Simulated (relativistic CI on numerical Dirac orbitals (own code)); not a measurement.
Rn32+: sensitivity of the levels to the model

Base calculation: Dirac-Coulomb-Breit CI, KLI orbitals optimised for each configuration, model QED (radiative potential, 1s self-energy scaled to tabulated hydrogen-like ionisation energies), unscaled Slater integrals.

Configuration list (outside the closed core [Ar] 3d10 4p6 4d10): 4s2 4f8, 4s2 4f7 5s, 4s2 4f6 5s2, 4s 4f9, 4f10, 4f9 5s. Levels of other configurations are missing.

Variants: (1) P86 correlation estimate; (2) Breit term removed; (3) one mean potential for all configurations. Shifts of the energy above 4s2 4f8 7F_6, in cm⁻¹, for the lowest level and the first level of each name with at least 55 % of one term (blank where a level changes its place among those of its configuration and J or its character, or is not in the variant):

| Level | Base | Δ(1) | Δ(2) | Δ(3) |
| --- | --- | --- | --- | --- |
| 4s2 4f8 7F_6 | 0.0 | 0.0 | 0.0 | 0.0 |
| 4s2 4f8 7F_5 | 35748.5 | 0.0 | +1374.4 | -702.0 |
| 4s2 4f8 7F_1 | 61090.2 | 0.0 | +164.7 | -632.3 |
| 4s2 4f8 3O_12 | 163364.7 | -0.1 | +10915.0 | -309.0 |
| 4s2 4f8 3M_10 | 182278.1 | -0.1 | +8102.5 | -126.9 |

At this charge energies of transitions that change n are usually good to better than 1 %, and those within a shell (Δn = 0) to a few per cent. Terms inside the open d or f shell come out 10 to 20 % too wide with unscaled integrals.

Ionisation energy from the two ground configurations alone: base 1241.43 eV; P86 correlation estimate 1243.59 eV. The NIST ASD value (theoretical) is 1250 eV.

LS names give the leading component of a level, which can be under half, so a name can repeat, a term be missing and a line seem to break the LS rules.

Cost: 4 timed runs behind this needed 0.76 to 0.91 s of wall time each, on one thread (processor not recorded).
